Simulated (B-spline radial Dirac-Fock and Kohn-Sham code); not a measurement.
# Mt⁷⁺: photoemission with 1000 eV photons

System: Mt⁷⁺, configuration [Rn] 5f14 6d2 (predicted ground configuration).

Input file task.json (cfg lists n, l and occupation; rrms is the nuclear radius in fm):

```json
{"items": [{
  "Z": 109,
  "q": 7,
  "cfg": [[1, 0, 2], [2, 0, 2], [2, 1, 6], [3, 0, 2], [3, 1, 6], [3, 2, 10], [4, 0, 2], [4, 1, 6], [4, 2, 10], [4, 3, 14], [5, 0, 2], [5, 1, 6], [5, 2, 10], [5, 3, 14], [6, 0, 2], [6, 1, 6], [6, 2, 2]],
  "A": 277,
  "rrms": 6.0196,
  "do": ["binding", "quiet", "photo"],
  "hv": [40.2, 40.81, 60, 140.0, 179.0, 600, 1000, 1140.0, 1670.0, 5414.7, 8047.8, 16200.0, 40000, 59318.2, 126000.0, 155000.0]
}]}
```

Command: `python xray_run.py task.json out`

Method: Dirac-Hartree-Slater photoionisation with all multipoles and Dirac-Fock thresholds. Computed with a B-spline atomic structure program. The asymmetry parameter β is from the dipole term alone. Kinetic energies are from the vacuum level. Open shells are spread statistically over j, without multiplet splitting.

The last column is dσ/dΩ = σ/(4π) · [1 − (β/2) P₂(cos θ)] at θ = 0° from the beam of unpolarised light.

```
subshell  electrons  binding (eV)  kinetic (eV)  σ (kb)      β  dσ/dΩ (kb/sr)
   4f7/2          8         975.4         24.55       ?      ?              ?
      5s          2         794.9         205.1    21.3  -0.04           1.72
   5p1/2          2         689.3         310.7    14.4   0.12           1.08
   5p3/2          4         516.2         483.8    85.3   0.25           5.95
   5d3/2          4         361.2         638.8    80.5   0.02           6.35
   5d5/2          6         335.8         664.2     136   0.69           7.11
   5f5/2          6         152.6         847.4     173   0.73           8.76
   5f7/2          8         147.7         852.3     226   0.80           10.8
      6s          2         215.5         784.5    6.14   0.43          0.383
   6p1/2          2         176.1         823.9    3.57   0.08          0.273
   6p3/2          4         138.5         861.5    19.2   0.59           1.08
   6d3/2        0.8         93.89         906.1    2.85   0.32          0.191
   6d5/2        1.2         90.69         909.3    4.69   0.93          0.199
```

Problem. What are σ and β for 4f7/2?

Solution. σ = 2110 kb, the largest of all subshells and 73 % of the total, and β = 0.95, which gives dσ/dΩ = 87.9 kb/sr.
